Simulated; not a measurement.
Two members of one family (Series GeH3X), computed with an electronic-structure code in the gas phase. Binding counts from free atoms in the multiplicity of their measured ground term, without zero-point energy. A dash marks a value that wasn't run or was left out as unsound. The structures are stationary points that may keep the symmetry of their start.

First: GeH3(NHEt) (singlet, charge 0, r2SCAN-D4/def2-SVP geometry).

Cartesian coordinates in Å:
```
Ge 1.564 1.382 -0.601
H 2.351 1.270 -1.914
H 0.709 2.658 -0.569
H 2.555 1.426 0.590
N 0.402 -0.043 -0.560
C -0.464 -0.231 0.595
C -1.568 -1.237 0.299
H 0.832 -0.921 -0.851
H 0.084 -0.550 1.511
H -0.919 0.746 0.844
H -2.159 -0.915 -0.573
H -2.243 -1.355 1.162
H -1.144 -2.230 0.070
```

| level | HOMO (eV) | LUMO (eV) | gap (eV) | vertical triplet (eV) | binding per atom (eV) |
| --- | --- | --- | --- | --- | --- |
| PBE-D4/def2-SVP | -5.08 | 0.10 | 5.19 | – | 3.59 |
| PBE-D4/def2-TZVP | -5.27 | -0.24 | 5.03 | 5.14 | 3.57 |
| revPBE-D4/def2-TZVP | -5.22 | -0.12 | 5.10 | – | 3.50 |
| r2SCAN-D4/def2-TZVP | -5.54 | 0.20 | 5.73 | 5.21 | 3.52 |
| PBE0-D4/def2-SVP | -6.50 | 0.96 | 7.46 | – | 3.55 |

Second: GeH3(NHtBu) (singlet, charge 0, r2SCAN-D4/def2-SVP geometry).

Cartesian coordinates in Å:
```
Ge -0.617 1.172 -2.050
H -1.411 2.472 -2.251
H 0.730 1.250 -2.783
H -1.419 -0.013 -2.643
N -0.329 1.079 -0.233
C 0.128 -0.131 0.468
C 1.293 -0.744 -0.314
C 0.613 0.299 1.858
C -1.000 -1.165 0.613
H -1.074 1.539 0.289
H 1.704 -1.612 0.223
H 0.970 -1.095 -1.309
H 2.097 -0.004 -0.454
H 1.427 1.035 1.767
H 0.976 -0.564 2.440
H -0.207 0.767 2.428
H -1.369 -1.485 -0.376
H -1.850 -0.735 1.169
H -0.662 -2.064 1.157
```

Problem. Estimate how these quantities change from the first to the second (second minus first).

Solution. 
| level | Δ HOMO (eV) | Δ LUMO (eV) | Δ gap (eV) | Δ vertical triplet (eV) | Δ binding per atom (eV) |
| --- | --- | --- | --- | --- | --- |
| PBE-D4/def2-SVP | 0.06 | 0.01 | -0.05 | – | 0.26 |
| PBE-D4/def2-TZVP | 0.07 | -0.02 | -0.09 | -0.06 | 0.25 |
| revPBE-D4/def2-TZVP | 0.08 | -0.01 | -0.08 | – | 0.25 |
| r2SCAN-D4/def2-TZVP | 0.07 | 0.00 | -0.07 | -0.02 | 0.24 |
| PBE0-D4/def2-SVP | 0.07 | 0.00 | -0.07 | – | 0.26 |

Wall time of the runs with 13 to 19 atoms in the input: r2SCAN-D4/def2-TZVP single point (5 runs), 1.4 to 41 s each; PBE-D4/def2-SVP single point (2 runs), 0.6 to 7.5 s each; PBE0-D4/def2-SVP single point (2 runs), 0.7 to 11 s each; PBE-D4/def2-TZVP single point (6 runs), 0.85 to 24 s each; revPBE-D4/def2-TZVP single point (3 runs), 0.85 to 22 s each; PBE0-D4/def2-TZVP single point (2 runs), 1.9 to 26 s each; r2SCAN-D4/def2-SVP relaxation (2 runs), 12 to 96 s each. They ran on 4 threads of AMD EPYC or Intel Xeon 6975P-C. The times give a sense of scale, and aren't a controlled comparison. The hosts were shared, so the times are rough. The program was a development build.
